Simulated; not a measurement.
One change: `C/[C]([AlH2])=C\F` becomes `C/C(Br)=C\F`.

PBE0-D4/def2-TZVP geometries, multiplicity 1.

Scalar relativity is left out up to krypton.

```csv
property,`C/[C]([AlH2])=C\F`
LUMO energy (B3LYP/def2-TZVPP) / eV,-1.77
HOMO energy (B3LYP/def2-TZVPP) / eV,-7.31
HOMO–LUMO gap (ωB97M-V/def2-TZVPP) / eV,9.82
size of the dipole moment (ωB97M-V/def2-TZVPP) / D,0.62
HOMO–LUMO gap (B3LYP/def2-TZVPP) / eV,5.54
HOMO–LUMO gap (PBE0/def2-TZVPP) / eV,5.97
```

Problem. Give the same properties after the change, and the shifts. (Best estimate.)

Solution. The calculation gave: 
```tsv
property	`C/C(Br)=C\F`	shift
LUMO energy (B3LYP/def2-TZVPP) / eV	-0.27	1.50
HOMO energy (B3LYP/def2-TZVPP) / eV	-6.88	0.43
HOMO–LUMO gap (ωB97M-V/def2-TZVPP) / eV	11.40	1.58
size of the dipole moment (ωB97M-V/def2-TZVPP) / D	0.49	-0.13
HOMO–LUMO gap (B3LYP/def2-TZVPP) / eV	6.61	1.07
HOMO–LUMO gap (PBE0/def2-TZVPP) / eV	7.11	1.14
```

With PBE0 the HOMO rises by 0.43 eV and the LUMO rises by 1.57 eV, so the gap widens by about 1.14 eV. PBE moves the HOMO by 0.49 eV and ωB97M-V by 0.45 eV. Dipoles are sizes alone; their direction can turn.

B3LYP here is the variant with VWN-RPA as its local correlation; programs differ in this.

Spin–orbit coupling is left out; it splits and shifts lone-pair levels of the heavy atoms by tenths of an eV.

Positive LUMOs are unbound, so they and the gaps depend on the basis.

Wall times of runs on species here (9 to 11 atoms): PBE0-D4/def2-TZVPP single point (2 runs), 2.7 to 2.9 s each; B97M-V/def2-TZVPP single point, 10 s; wB97M-V/def2-TZVPP single point (2 runs), 11 s each; PBE0-D4/def2-TZVP relaxation (2 runs), 24 to 68 s each; PBE0-D4/def2-TZVP vibrational analysis, 2.5 min. They ran on 4 threads of Arm Neoverse V1 (where recorded). Some hosts were shared with other jobs. The program was a development build.
